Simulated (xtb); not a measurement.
Intended: F3Ti, doublet, geometry from GFN2-xTB (such geometries of metal compounds can be far from the true shape), atoms displaced at random by about 0.06 Å a coordinate, GFN2-xTB (xtb).

Input for xtb:
```
$ xtb mol.xyz --gfn 2 --chrg 0 --uhf 1 --opt --alpb benzeene --json

# file mol.xyz
4

Ti     0.04257403    -0.04819104    -0.06703980
F     -1.48553233    -0.76446038     0.12988896
F      0.09331364     1.60069933    -0.61479149
F      1.40687732    -0.72760090     0.62989684
```

It wrote (shortened):

```
   ID    Z sym.   atoms
    1   22 Ti     1
    2    9 F      2-4

           -------------------------------------------------
          |                Calculation Setup                |
           -------------------------------------------------

########################################################################
[ERROR] Program stopped due to fatal error
-2- Could not setup defaults
-1- solv_model_loadInternalParam: solvent: 'benzeene' is not parametrized
########################################################################
```

Q: Find the mistake and give the fix.

A: The solvent name is misspelt. The program stops before any SCF cycle: `-1- solv_model_loadInternalParam: solvent: 'benzeene' is not parametrized`. Mend: a solvent from the ALPB list, or none as in the mended run.
```diff
-$ xtb mol.xyz --gfn 2 --chrg 0 --uhf 1 --opt --alpb benzeene --json
+$ xtb mol.xyz --gfn 2 --chrg 0 --uhf 1 --opt --json
```
The mended run converges to -16.01416 Eh.
